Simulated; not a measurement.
Results of a calculation; reference values are marked as such.
All-electron atom: Ni2+ in [Ar] 3d7 4s1 (not the ground configuration).

Level of theory: scalar-relativistic Kohn-Sham, PBEsol, spin-polarised, spherical densities, finite nucleus; open shells are filled with parallel spins first; Fermi nuclear charge, rms radius 3.7757 fm (a radial shooting solver on a logarithmic mesh with Libxc functionals).

Energy parts (hartree):
part                       energy
total                 -1518.04544
kinetic                1539.03999
electron-nucleus      -3619.78236
Hartree                 623.94305
exchange-correlation    -61.24612

Orbitals (lengths in bohr, moments of r in powers of bohr):
| orbital | occ. | eigenvalue (hartree) | <r> | <r^2> |
|---|---|---|---|---|
| 1s up | 1 | -302.5068 | 0.05412 | 0.003940 |
| 1s down | 1 | -302.5043 | 0.05412 | 0.003940 |
| 2s up | 1 | -37.09872 | 0.2453 | 0.07100 |
| 2s down | 1 | -37.02958 | 0.2450 | 0.07083 |
| 2p up | 3 | -32.06612 | 0.2156 | 0.05706 |
| 2p down | 3 | -32.01336 | 0.2153 | 0.05688 |
| 3s up | 1 | -5.12515 | 0.7357 | 0.6245 |
| 3s down | 1 | -4.98967 | 0.7373 | 0.6272 |
| 3p up | 3 | -3.66541 | 0.7697 | 0.6977 |
| 3p down | 3 | -3.53130 | 0.7722 | 0.7023 |
| 3d up | 5 | -1.33942 | 0.9063 | 1.051 |
| 3d down | 2 | -1.20614 | 0.9192 | 1.086 |
| 4s up | 1 | -0.91079 | 2.223 | 5.601 |
| 4s down | 0 | -0.82117 | 2.271 | 5.859 |
| 4p up | 0 | -0.64102 | 2.632 | 7.899 |
| 4p down | 0 | -0.56240 | 2.721 | 8.461 |

The highest occupied level is 4s up at -24.784 eV. Spin moment in Bohr magnetons: 4. The electron density at the nucleus is 1.975e+04 e/bohr^3 (large components only). The density falls to 0.001 e/bohr^3 at r = 3.43 bohr. The spin density at the nucleus is 12.45 e/bohr^3 (1s 0.04, 2s -2.09, 3s 1.09, 4s 13.41). Summed over all electrons, <r^2> = 18.97 bohr^2, which gives a Langevin (diamagnetic) susceptibility term of -15 x 10^-6 cm^3/mol.

Run time: the run behind this needed 0.13 s (wall time) on one thread (processor not recorded).
